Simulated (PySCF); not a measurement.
C5H7F. Atoms are numbered in the order given.

```xyz
13

C      1.6378    -0.0636     1.3659
C      1.2684     0.5545     0.2433
C     -0.0892     0.4672    -0.4061
F      0.1050     0.4637    -1.7909
C     -0.8821    -0.7470    -0.0263
C     -2.0030    -0.7158     0.6956
H      0.9545    -0.7234     1.9084
H      2.6368     0.0776     1.7860
H      1.9635     1.2184    -0.2840
H     -0.6657     1.3815    -0.1685
H     -0.4604    -1.6980    -0.3710
H     -2.4303     0.2298     1.0456
H     -2.5357    -1.6308     0.9678
```

Geometry: B3LYP-D3(BJ)/def2-SVP. The values are those of a single conformer.

All values below come from PBE/def2-TZVP in PySCF.

ESP charges are fitted to the potential on shells at 1.4 to 2.0 van der Waals radii. Atomic charges (e):

| atom | Löwdin | IAO | meta-Löwdin | ESP fit | Mulliken |
|---|---|---|---|---|---|
| C1 | -0.20 | (withheld) | -0.26 | -0.45 | -0.23 |
| C2 | -0.18 | -0.15 | -0.12 | -0.13 | -0.17 |
| C3 | -0.33 | 0.16 | 0.18 | 0.26 | 0.20 |
| F4 | 0.12 | (withheld) | -0.31 | -0.26 | -0.20 |
| C5 | -0.18 | -0.14 | -0.11 | -0.06 | -0.13 |
| C6 | -0.19 | (withheld) | -0.25 | -0.48 | -0.24 |
| H7 | 0.13 | 0.15 | 0.13 | 0.19 | 0.13 |
| H8 | 0.13 | 0.16 | 0.13 | 0.19 | 0.12 |
| H9 | 0.15 | 0.16 | 0.13 | 0.14 | 0.11 |
| H10 | 0.15 | (withheld) | 0.12 | 0.07 | 0.07 |
| H11 | 0.15 | 0.16 | 0.13 | 0.14 | 0.11 |
| H12 | 0.13 | 0.15 | 0.12 | 0.20 | 0.12 |
| H13 | 0.13 | 0.16 | 0.13 | 0.20 | 0.12 |

Q: Fill in the missing entries. (The exact figures need the calculation; the answer reports its results.)

A: 
- C1, IAO: -0.32
- F4, IAO: -0.32
- C6, IAO: -0.31
- H10, IAO: 0.15

Computed Mayer and Wiberg (Löwdin basis) orders of the bonds:
| bond | Mayer | Wiberg |
|---|---|---|
| C1–C2 | 1.93 | 2.18 |
| C2–C3 | 1.01 | 1.18 |
| C3–F4 | 1.04 | 1.59 |
| C3–C5 | 0.99 | 1.18 |
| C5–C6 | 1.93 | 2.17 |
| C1–H7 | 0.94 | 0.88 |
| C1–H8 | 0.95 | 0.89 |
| C2–H9 | 0.94 | 0.82 |
| C3–H10 | 0.95 | 0.80 |
| C5–H11 | 0.94 | 0.82 |
| C6–H12 | 0.95 | 0.88 |
| C6–H13 | 0.95 | 0.89 |
